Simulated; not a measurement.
Cost and result up the ladder for Mo(NCO)F5 (MoCNOF₅) (9 atoms). Total charge 0; singlet. Geometry: PBE-D4/def2-SVP.

```tsv
atom	x (Å)	y (Å)	z (Å)
Mo1	0.061	-0.704	-0.430
N2	-0.084	0.944	0.572
C3	-0.172	1.986	1.210
O4	-0.257	2.984	1.822
F5	0.200	-2.284	-1.388
F6	-1.462	-1.371	0.385
F7	1.587	-0.092	-1.280
F8	1.104	-1.458	0.901
F9	-0.977	-0.005	-1.794
```

Hardware A = 2 threads of AMD EPYC 7R13 on a shared host; B = 2 threads of AMD EPYC 7R13 on a shared host and a share (18 GiB) of an NVIDIA H100 80GB HBM3. Times are rough, and most runs start from the orbitals of an earlier one. PBE0-D4/def2-TZVPD serves as the yardstick here, not as an exact answer. Differences are given only for rows in sets of like size (and for xTB, whose basis is part of the method), since another set adds its own error. Binding counts from free atoms at the same level (Mo septet, N quartet, C triplet, O triplet, F doublet; other spins of the atoms weren't run), without zero-point energy or a counterpoise term.

In the def2 sets Mo takes a core potential, while STO-3G treats all electrons; there is no spin–orbit coupling. LC-ωPBE has ω = 0.4 bohr⁻¹. B3LYP takes the VWN-RPA correlation. Correlated methods freeze 8 core orbitals; core or outer-core shells of Mo are correlated, in sets that lack core-valence functions. The rows differ in basis, and correlated rows in double-zeta sets carry the largest basis error.

Correlated methods converge slowly with the basis, most of all in double-zeta sets.

```csv
level,functions,wall time
HF/STO-3G [A],67,0.85 s
PBE-D4/def2-SVP [A],143,2 s
PBE0-D4/def2-SVP [A],143,3.3 s
PBE-D4/def2-TZVPD [B],354,4.9 s
LC-ωPBE/def2-TZVP [B],288,6 s
B3LYP-D4/def2-TZVP [B],288,9 s
B97M-V/def2-TZVP [B],288,9.5 s
PBE-D4/def2-TZVP [B],288,11 s
PBE0-D4/def2-TZVPD [B],354,12 s
RPA@PBE/def2-TZVP [B],288,14 s
LC-ωPBE/def2-TZVPD [B],354,14 s
MP2/def2-TZVP [B],288,14 s
CCSD(T)/def2-SVP [B],143,14 s
PBE0-D4/def2-TZVP (with forces) [B],288,17 s
```

Task: Estimate what each level gives for the binding energy per atom (eV).

Result: 
```json
{"level": "HF/STO-3G [A]", "binding energy per atom (eV)": "2.09", "difference from PBE0-D4/def2-TZVPD (eV)": "–", "remarks": "–"}
{"level": "PBE-D4/def2-SVP [A]", "binding energy per atom (eV)": "5.14", "difference from PBE0-D4/def2-TZVPD (eV)": "–", "remarks": "–"}
{"level": "PBE0-D4/def2-SVP [A]", "binding energy per atom (eV)": "4.58", "difference from PBE0-D4/def2-TZVPD (eV)": "–", "remarks": "–"}
{"level": "PBE-D4/def2-TZVPD [B]", "binding energy per atom (eV)": "4.97", "difference from PBE0-D4/def2-TZVPD (eV)": "0.49", "remarks": "–"}
{"level": "LC-ωPBE/def2-TZVP [B]", "binding energy per atom (eV)": "4.47", "difference from PBE0-D4/def2-TZVPD (eV)": "-0.01", "remarks": "–"}
{"level": "B3LYP-D4/def2-TZVP [B]", "binding energy per atom (eV)": "4.57", "difference from PBE0-D4/def2-TZVPD (eV)": "0.09", "remarks": "–"}
{"level": "B97M-V/def2-TZVP [B]", "binding energy per atom (eV)": "4.60", "difference from PBE0-D4/def2-TZVPD (eV)": "0.12", "remarks": "–"}
{"level": "PBE-D4/def2-TZVP [B]", "binding energy per atom (eV)": "4.97", "difference from PBE0-D4/def2-TZVPD (eV)": "0.49", "remarks": "–"}
{"level": "PBE0-D4/def2-TZVPD [B]", "binding energy per atom (eV)": "4.48", "difference from PBE0-D4/def2-TZVPD (eV)": "0.00", "remarks": "–"}
{"level": "RPA@PBE/def2-TZVP [B]", "binding energy per atom (eV)": "4.11", "difference from PBE0-D4/def2-TZVPD (eV)": "-0.37", "remarks": "test for broken spin undecided"}
{"level": "LC-ωPBE/def2-TZVPD [B]", "binding energy per atom (eV)": "4.48", "difference from PBE0-D4/def2-TZVPD (eV)": "0.00", "remarks": "–"}
{"level": "MP2/def2-TZVP [B]", "binding energy per atom (eV)": "4.67", "difference from PBE0-D4/def2-TZVPD (eV)": "0.20", "remarks": "test for broken spin undecided"}
{"level": "CCSD(T)/def2-SVP [B]", "binding energy per atom (eV)": "4.18", "difference from PBE0-D4/def2-TZVPD (eV)": "–", "remarks": "–"}
{"level": "PBE0-D4/def2-TZVP (with forces) [B]", "binding energy per atom (eV)": "4.47", "difference from PBE0-D4/def2-TZVPD (eV)": "-0.01", "remarks": "–"}
```
